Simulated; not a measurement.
Mg XI, configuration [He]. All-electron calculation, non-relativistic Kohn-Sham, PBE, spin-polarised, spherical densities, point nucleus. Program: a radial shooting solver on a logarithmic mesh with Libxc functionals.

Normalised radial functions P(r) = r R(r), r in bohr:

```
   r/bohr * 1s (the largest magnitude, 2.49, reaches the edge; | marks zero)
 0.006127 |         *
 0.007665 |            *
 0.009666 |              *
  0.01219 |                  *
  0.01525 |                      *
  0.01923 |                          *
  0.02406 |                               *
  0.03035 |                                     *
  0.03827 |                                          *
  0.04788 |                                               *
  0.06038 |                                                    *
  0.07614 |                                                      *
  0.09526 |                                                      *
   0.1201 |                                                   *
   0.1503 |                                             *
   0.1895 |                                    *
    0.239 |                         *
   0.2991 |               *
   0.3771 |        *
   0.4718 |   *
```

1s: eigenvalue -1686.6 eV, 0 radial nodes, <r> = 0.129 bohr, 90 % of the charge inside 0.231 bohr.

The calculation behind this took 0.05 s of wall time on one thread (processor not recorded).
